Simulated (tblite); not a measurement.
**Question.** Write Cartesian coordinates for `F[SiH2]C1[SiH2]C[SiH2]1` as optimised with GFN2-xTB.

**Answer.** 
```
atom  x, y, z in Å
F1     2.0582   -0.5461    1.5801
Si2    2.2185    0.0126    0.0729
C3     0.4948    0.2255   -0.6433
Si4   -0.7031   -1.2866   -0.5515
C5    -1.9264   -0.1663    0.4077
Si6   -0.7489    1.3426    0.3232
H7     3.0098   -1.0152   -0.5952
H8     2.9482    1.2653    0.2382
H9     0.6101    0.5708   -1.6713
H10   -1.1816   -1.7255   -1.8680
H11   -0.2172   -2.4470    0.1956
H12   -2.8876   -0.0226   -0.0781
H13   -2.1376   -0.5058    1.4178
H14   -0.2878    1.8372    1.6209
H15   -1.2537    2.4691   -0.4710
```

Any rigid rotation of these coordinates is as good. Atoms count from 1 in this order. The C–Si distances run from 1.879 Å (Si2–C3, drawn single) to 1.931 Å (C3–Si4, drawn single), a spread of 0.052 Å. The 4-membered ring C3–Si4–C5–Si6 has internal angles of 87.8° to 92.6° (sum 360°, against 360° for a flat polygon); it is planar, 0.00 Å rms from its mean plane, widest ring torsion 0°. Si4 (SiH2 silicon) has angles from 87.8° to 116.1°. Si2 (fluorine-bound silicon) is distorted tetrahedral (angles from 103.7° to 113.9°).

Bonds between heavy atoms (Å): F1–Si2 1.615, Si2–C3 1.879, C3–Si4 1.931, Si4–C5 1.916, C5–Si6 1.916, C3–Si6 1.931.

Computed geometry: GFN2-xTB, gas phase.

Its GFN2-xTB frequencies are all real (lowest 35 cm⁻¹). One conformer, not necessarily the lowest (F1–Si2–C3–Si4 -52°).

Wall time of the runs with 15 atoms in the input: GFN2-xTB harmonic vibrations run, 0.95 s; GFN2-xTB geometry optimisation, 1.1 s. They ran on one thread of Arm Neoverse N1. The times give a sense of scale, and aren't a controlled comparison. The hosts were shared, so the times are rough.
